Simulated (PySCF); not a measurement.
Computed structure and properties of Eu(CH3)3

System: Eu(CH3)3 (singlet in the valence; each metal's 4f electrons, 6 of them, lie in its core potential, out of spins and levels); start: displaced along the imaginary mode (C3). Method: PySCF 2.14.0, RKS PBE0, Eu lcecp-1-SVP with ECP52, C def2-SVP, H def2-SVP; non-relativistic Hamiltonian with scalar-relativistic core potentials where named; density fitting; no spin-orbit coupling.

Input of the relaxation:

```python
mol = gto.M(atom='''
Eu    -0.00000     0.00000     0.02907
C      2.42538    -0.01752    -0.09896
H      2.84224     0.64544    -0.89882
H      2.85863     0.37906     0.85709
H      2.88935    -1.02346    -0.25000
C     -1.19752     2.10920    -0.09896
H     -1.98009     2.13874    -0.89882
H     -1.75759     2.28612     0.85709
H     -0.55833     3.01398    -0.25000
C     -1.22786    -2.09168    -0.09896
H     -0.86215    -2.78417    -0.89882
H     -1.10104    -2.66518     0.85709
H     -2.33101    -1.99052    -0.25000''',
    basis={'Eu': 'lcecp-1-SVP', 'C': 'def2-SVP', 'H': 'def2-SVP'},
    ecp={'Eu': 'lcecp-1-SVP'},
    charge=0, spin=0)
mf = dft.RKS(mol, xc='PBE0')
mf.grids.atom_grid = (50, 194)  # f atoms: unpruned, at least (60, 302)
mf = mf.density_fit()  # fitting sets: Eu AutoAux, C def2-universal-JKFIT, H def2-universal-JKFIT
mf.conv_tol = 1e-08; mf.max_cycle = 55
mf.kernel(dm0)  # dm0: converged density of the start geometry
# quasi-Newton relaxation in Cartesian coordinates to a largest gradient under 0.00045 Eh/bohr, steps kept in the point group
```

Run from Python with OMP_NUM_THREADS=2; the lines above give its settings. Where DIIS fails, smearing, a level shift and second-order steps follow.
It took 3.3 min on 2 threads of Arm Neoverse V2, on a shared host, from the converged density of the start.

Course of the relaxation:

```csv
step,energy above end (eV),largest force component within the symmetry (eV/Å)
0,0.1625,0.330
1,0.1409,0.121
2,0.1315,0.146
3,0.1196,0.153
4,0.1058,0.133
5,0.0841,0.285
6,0.0759,0.106
7,0.0699,0.092
14,0.0015,0.041
15,0.0007,0.043
16,0.0003,0.020
17,0.0002,0.013
18,0.0001,0.010
19,0.0000,0.008
```
(The steps between are left out.)

Relaxed geometry (C3):

```xyz
13

Eu    0.0000    0.0000    0.8633
C     2.2204   -0.0021   -0.0348
H     2.2802    0.7057   -0.8846
H     3.0107    0.3077    0.6780
H     2.5197   -0.9930   -0.4274
C    -1.1084    1.9240   -0.0348
H    -1.7513    1.6219   -0.8846
H    -1.7718    2.4535    0.6780
H    -0.3999    2.6786   -0.4274
C    -1.1120   -1.9219   -0.0348
H    -0.5290   -2.3276   -0.8846
H    -1.2389   -2.7612    0.6780
H    -2.1198   -1.6857   -0.4274
```

| contact | Å |
| --- | --- |
| Eu1–C2 (CH3) | 2.395 |
| Eu1–C6 (CH3) | 2.395 |
| Eu1–C10 (CH3) | 2.395 |

On the finer grid (75, 302):

```
HOMO                                                          : -6.15 eV
LUMO                                                          : -1.61 eV
Dipole about the centre of mass                               : 4.53 D
Set of Mulliken populations of Eu1 outside the core potential : s 2.42, p 6.17, d 1.29, f 0.04
D3(BJ) dispersion energy (not in the energies)                : -0.198 eV
```

| atom | Mulliken (e) | Löwdin (e) | spin (e) |
| --- | --- | --- | --- |
| Eu1 | 1.09 | 0.74 | 0.00 |
| C2 | -0.56 | -0.39 | 0.00 |
| H3 | 0.07 | 0.05 | 0.00 |
| H4 | 0.05 | 0.04 | 0.00 |
| H5 | 0.07 | 0.05 | 0.00 |
| C6 | -0.56 | -0.39 | 0.00 |
| H7 | 0.07 | 0.05 | 0.00 |
| H8 | 0.05 | 0.04 | 0.00 |
| H9 | 0.07 | 0.05 | 0.00 |
| C10 | -0.56 | -0.39 | 0.00 |
| H11 | 0.07 | 0.05 | 0.00 |
| H12 | 0.05 | 0.04 | 0.00 |
| H13 | 0.07 | 0.05 | 0.00 |

The 4f levels lie in the core potential and are missing. Their spin isn't counted.

No frequency check is given for this geometry.

Taking off one CH3 (charge -1, singlet; the rest: singlet) in vacuum, both parts rigid, costs 9.33 eV; the small basis without counterpoise inflates it. Most of it is the attraction of opposite charges; other ways to part are cheaper, and one spin state was tried for the rest.

Rigid scan of CH3 along the line from its metal:

(distance to C2 (Å), energy (eV)): (2.10, 0.572), (2.20, 0.224), (2.30, 0.050), (2.40, 0.000), (2.50, 0.038), (2.60, 0.138), (2.80, 0.447), (3.10, 1.025), (3.50, 1.789), (4.00, 2.590)

One start shape was tried, so this needn't be the lowest isomer.

An lcecp potential fixes the number of 4f electrons, so in runs with it no electron can move into or out of that shell.
